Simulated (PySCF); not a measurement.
C₄H₅F, SMILES C(=C=C)(C)F. Atoms are numbered in the order given.

```xyz
10

C     -0.1358    -2.2169     0.0000
C     -0.0175    -0.9148     0.0000
C      0.0639     0.3955     0.0000
C     -1.0699     1.3575     0.0000
F      1.2656     1.0006     0.0000
H     -0.1847    -2.7892    -0.9346
H     -0.1847    -2.7892     0.9346
H     -2.0324     0.8313     0.0000
H     -1.0162     2.0068     0.8887
H     -1.0162     2.0068    -0.8887
```
Charge 0, spin multiplicity 1.

The structure is a stationary point at PBE0-D3(BJ)/def2-SVP.

The numbers are results of PBE/def2-TZVP run with PySCF, not measurements.

ESP charges are fitted to the potential on shells at 1.4 to 2.0 van der Waals radii. Atomic charges (e):

| atom | ESP fit | Mulliken | Löwdin | meta-Löwdin | IAO |
|---|---|---|---|---|---|
| C1 | -0.42 | -0.26 | -0.19 | -0.26 | -0.32 |
| C2 | -0.08 | -0.04 | -0.09 | -0.06 | -0.05 |
| C3 | 0.36 | 0.14 | -0.35 | [?] | 0.25 |
| C4 | -0.65 | -0.35 | -0.27 | [?] | -0.45 |
| F5 | -0.18 | -0.16 | 0.21 | [?] | -0.26 |
| H6 | 0.20 | 0.14 | 0.14 | 0.14 | 0.17 |
| H7 | 0.20 | 0.14 | 0.14 | 0.14 | 0.17 |
| H8 | 0.20 | 0.13 | 0.14 | 0.14 | 0.17 |
| H9 | 0.19 | 0.13 | 0.14 | 0.13 | 0.16 |
| H10 | 0.19 | 0.13 | 0.14 | 0.13 | 0.16 |

Question: Some entries are withheld; supply them. (An estimate is asked for; the answer gives what the named calculation found.)

Answer: 
- C3, meta-Löwdin: 0.24
- C4, meta-Löwdin: -0.36
- F5, meta-Löwdin: -0.25

Question: Give the Mayer and Wiberg (Löwdin basis) orders of the bonds. (The exact figures need the calculation; the answer reports its results.)

Answer: 
| bond | Mayer | Wiberg |
|---|---|---|
| C1–C2 | 1.98 | 2.19 |
| C2–C3 | 1.80 | 1.92 |
| C3–C4 | 1.04 | 1.28 |
| C3–F5 | 1.13 | 1.70 |
| C1–H6 | 0.93 | 0.87 |
| C1–H7 | 0.93 | 0.87 |
| C4–H8 | 0.96 | 0.88 |
| C4–H9 | 0.94 | 0.88 |
| C4–H10 | 0.94 | 0.88 |
